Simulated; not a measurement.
Isolated molecules relaxed with PBE0-D4/def2-TZVP; ΔE leaves out vibrations. CCSD(T)/CBS is the MP2 limit (def2-TZVPP, def2-QZVPP) plus CCSD(T) − MP2 in def2-TZVPP, frozen cores. This one scheme is used for every species. DFT in def2-TZVPP. B3LYP here is the variant with VWN-RPA as its local correlation; programs differ in this. HSE06 is defined as in plane-wave codes. One conformer a species, not always the lowest.

Reaction (ligand exchange at the Si–Cl bond): `O[SiH2][SiH2]Cl` + `O[SiH3]` → `O[SiH2][SiH2]O[SiH3]` + HCl

```csv
level,ΔE (kJ/mol),difference from CCSD(T)/CBS
BLYP-D4,-6.8,-3.1
HSE06-D4,3.0,6.7
BHLYP-D4,-10.8,-7.1
BLYP,1.1,4.8
B3LYP,-1.1,2.6
LC-ωPBE,2.1,5.8
HF/def2-TZVPP,-7.4,-3.7
CCSD/def2-TZVPP,-8.5,-4.8
HF/CBS(def2),-9.4,-5.7
MP2/CBS(def2),0.5,4.2
CCSD(T)/CBS,-3.7,0
```

(1) What do rigid-rotor, harmonic-oscillator terms from PBE0-D4/def2-TZVP frequencies (298.15 K, 1 bar) make of the CCSD(T)/CBS value? (Estimate.)

Largest T1 diagnostic among the species: 0.012.

Results:

(1) The program gave: ΔZPE = -8.2 kJ/mol, ΔH = -9.1 kJ/mol, ΔS = -9 J/(mol·K), ΔG = -6.4 kJ/mol. Modes under 50 cm⁻¹ make the entropy rough.

From BLYP to BHLYP (50 % exact exchange), in def2-TZVPP and without D4, ΔE moves by −6.0 kJ/mol. Leaving LDA and LC-ωPBE aside and taking each functional with its dispersion term where it has one, the values, not all of them listed here, spread over 15.4 kJ/mol, from BHLYP-D4 to PBE-D4. LDA lies −7.7 kJ/mol from PBE without D4. At CCSD(T), def2-SVP lies −3.2 kJ/mol from the extrapolated value and def2-TZVPP −4.0 kJ/mol.

Wall times of runs on species here (2 to 13 atoms): CCSD(T)/def2-QZVPP single point, 0.95 s on 2 threads; PBE0-D4/def2-TZVPP single point (4 runs), 0.2 to 4.9 s each on 2 to 4 threads; LC-wPBE/def2-TZVPP single point, 3.8 s on 4 threads; PBE0-D4/def2-TZVP vibrational analysis (4 runs), 1.5 s to 4 min each on 2 to 4 threads. The processor was Arm Neoverse V1 (where recorded). Some hosts were shared, and the program was a development build.
